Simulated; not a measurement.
All-electron atom: Ru in [Ar] 3d10 4s2 4p5 4d7 5s1 5d1 (not the ground configuration).

All-electron calculation, scalar-relativistic Kohn-Sham, BLYP, spin-polarised, spherical densities, point nucleus; open shells are filled with parallel spins first (spin-orbit coupling, left out, can overturn this in heavy ions). Program: a radial shooting solver on a logarithmic mesh with Libxc functionals.

Energy parts (eV):
part                       energy
total                 -123255.826
kinetic                127466.649
electron-nucleus      -296916.313
Hartree                 49829.803
exchange-correlation    -3635.965

Orbitals (lengths in bohr, moments of r in powers of bohr):
[
 {"orbital": "1s up", "occ.": "1", "eigenvalue (eV)": "-21953.23", "<r^2>": "0.001509"},
 {"orbital": "1s down", "occ.": "1", "eigenvalue (eV)": "-21953.01", "<r^2>": "0.001509"},
 {"orbital": "2s up", "occ.": "1", "eigenvalue (eV)": "-3165.621", "<r^2>": "0.02501"},
 {"orbital": "2s down", "occ.": "1", "eigenvalue (eV)": "-3165.024", "<r^2>": "0.02501"},
 {"orbital": "2p up", "occ.": "3", "eigenvalue (eV)": "-2836.682", "<r^2>": "0.01968"},
 {"orbital": "2p down", "occ.": "3", "eigenvalue (eV)": "-2836.125", "<r^2>": "0.01968"},
 {"orbital": "3s up", "occ.": "1", "eigenvalue (eV)": "-565.8886", "<r^2>": "0.1857"},
 {"orbital": "3s down", "occ.": "1", "eigenvalue (eV)": "-565.4017", "<r^2>": "0.1856"},
 {"orbital": "3p up", "occ.": "3", "eigenvalue (eV)": "-457.8309", "<r^2>": "0.1889"},
 {"orbital": "3p down", "occ.": "3", "eigenvalue (eV)": "-457.2847", "<r^2>": "0.1888"},
 {"orbital": "3d up", "occ.": "5", "eigenvalue (eV)": "-283.8591", "<r^2>": "0.1768"},
 {"orbital": "3d down", "occ.": "5", "eigenvalue (eV)": "-283.1558", "<r^2>": "0.1764"},
 {"orbital": "4s up", "occ.": "1", "eigenvalue (eV)": "-86.9892", "<r^2>": "1.159"},
 {"orbital": "4s down", "occ.": "1", "eigenvalue (eV)": "-83.7383", "<r^2>": "1.158"},
 {"orbital": "4p up", "occ.": "3", "eigenvalue (eV)": "-56.7073", "<r^2>": "1.419"},
 {"orbital": "4p down", "occ.": "2", "eigenvalue (eV)": "-53.4342", "<r^2>": "1.427"},
 {"orbital": "4d up", "occ.": "5", "eigenvalue (eV)": "-14.0253", "<r^2>": "2.787"},
 {"orbital": "4d down", "occ.": "2", "eigenvalue (eV)": "-11.1546", "<r^2>": "3.023"},
 {"orbital": "5s up", "occ.": "1", "eigenvalue (eV)": "-9.3022", "<r^2>": "9.528"},
 {"orbital": "5s down", "occ.": "0", "eigenvalue (eV)": "-8.0154", "<r^2>": "10.38"},
 {"orbital": "5d up", "occ.": "1", "eigenvalue (eV)": "-0.6268", "<r^2>": "109.6"}
]

The highest occupied level is 5d up at -0.627 eV. The configuration is held as typed, so some empty levels lie below it. The density falls to 0.001 e/bohr^3 at r = 4.23 bohr.

Cost: the run behind this took 0.22 s (wall time) on one thread (processor not recorded).
